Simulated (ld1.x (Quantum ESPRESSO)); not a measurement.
europium (Eu): RRKJ pseudisation with PBE, scalar-relativistic reference atom.

ld1.x (Quantum ESPRESSO) 7.5 input, shortened:

```
&input
   title='Eu', zed=63., rel=1, dft='PBE', iswitch=3,
   config='[Xe] 4f6 5d1 6s2 6p0'
 /
 &inputp
   pseudotype=2, tm=.false., lloc=-1, rcloc=2.10,
   nlcc=.false.
 /
3
5S  1  0   2.00   0.00  2.30  2.30  0.0
5P  2  1   6.00   0.00  1.95  1.95  0.0
5D  3  2   1.00   0.00  2.15  2.15  0.0
 &test
   configts(1)='5s2 5p6 5d1 6s2 6p0'
 /
```

Occupied shells without a wave of their own: 6s. They enter only through the test configuration that unscreens the potential.

All-electron outer shells of the reference configuration (PBE, scalar-relativistic, ld1.x):

| shell | level (eV) | outermost node (bohr) | outermost maximum (bohr) |
| --- | --- | --- | --- |
| 4d | -141.58 | 0.27 | 0.57 |
| 5s | -48.22 | 0.67 | 1.21 |
| 5p | -26.63 | 0.72 | 1.38 |
| 4f | -8.36 | – | 0.59 |
| 6s | -4.06 | 1.63 | 3.43 |
| 5d | -2.64 | 0.81 | 1.98 |
| 6p | -1.33 | 1.96 | 4.63 |

Results:

- Cutoffs needed: 35 Ry and 55 Ry (the cutoffs (Ry, on a coarse ladder) from which the occupation-weighted sum of valence levels, in a spherical-Bessel basis at the reference potential, stays within 10 and 1 mRy of its value at 400 Ry)
- Ghost test: no extra level below or beside the all-electron valence levels (s, p, d, f tested) (spherical-Bessel basis up to 400 Ry, 20 bohr box)
- Largest excitation error: -1535 meV (all-electron minus pseudo) for 5s2 5p6 5d0 6s0 6p0, out of 7 test configurations

The potential misses its own reference levels by up to 0.3 eV.

Generation and tests took about 2.1 s on one core of a shared server CPU.
